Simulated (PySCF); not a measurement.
Spectroscopy problems

Theory: B3LYP/pcJ-1 coupling constants, PBE0-D3(BJ)/def2-SVP geometry, σ from GIAO-PBE0/pcSseg-1, in PySCF (single conformer, non-relativistic Hamiltonian, averaged over atoms made equivalent by symmetry, fast rotation or ring inversion, no solvent).

Scale: TMS for 1H, 13C (reference shieldings calculated alike). Multiplet labels drop J under 1 Hz and among equivalent protons, and merge close values. Unscaled 3J(H,H) run several per cent high. Shifts are as computed. Against solution values, carbons near 30 ppm lie about +2 ppm off and those near 130 ppm about +5 ppm. Of 1211 compounds with measured shifts, 218 miss one by over three times the rms of a fit or turn the order of signals round; such compounds aren't used in these exercises. For the larger molecules the spin–dipole term is left out of H,H and C,H couplings.

Q: C4H2N2. 1H NMR (400 MHz, computed): δ 6.05 (s, 2H). 13C{1H} NMR (computed): δ 127.8 (CH), 120.4 (C). What is it?

A: fumaronitrile. Rings plus π bonds: 5 (no ring in the answer). 2 carbon signals for 4 carbons: some carbons are equivalent by symmetry or fast rotation. Carbon types of the structure: 2 × C, 2 × CH, which accounts for all hydrogens. δC 127.8: alkene CH; an sp2 carbon of a C=C bond. δC 120.4: nitrile carbon; this is the usual window of a C≡N carbon, which has no attached hydrogen. δH 6.05: hydrogen on an alkene CH; olefinic region.

The data come from this structure; uniqueness wasn't tested.

Q: C7H8O2. 1H NMR (300 MHz, computed): δ 5.90 (m, 2H), 2.14 (m, 6H). 13C{1H} NMR (computed): δ 176.6 (C), 167.4 (C), 121.0 (CH), 21.6 (CH3). Give a structure.

A: 2,6-dimethyl-4-pyrone (SMILES Cc1cc(=O)cc(C)o1). The formula gives 4 degrees of unsaturation (1 ring in the answer). 4 carbon signals for 7 carbons: some carbons are equivalent by symmetry or fast rotation. Carbon types of the structure: 3 × C, 2 × CH, 2 × CH3, which accounts for all hydrogens. δC 176.6: ring carbonyl carbon. δC 167.4: unsaturated ring carbon. δC 121.0: unsaturated ring CH. δC 21.6: methyl carbon on an unsaturated ring; a saturated carbon with 1 carbon neighbour and no heteroatom attached.

The shifts were computed for this structure.

Wall times with 8 to 17 atoms in the input: PBE0/pcSseg-1 NMR shielding (2 runs), 9.1 to 42 s each; B3LYP/pcJ-1 indirect spin-spin coupling (2 runs), 25 to 91 s each. They ran on one thread of Intel Xeon Platinum 8259CL (where recorded). This isn't a like-for-like benchmark. Some hosts were shared with other jobs.
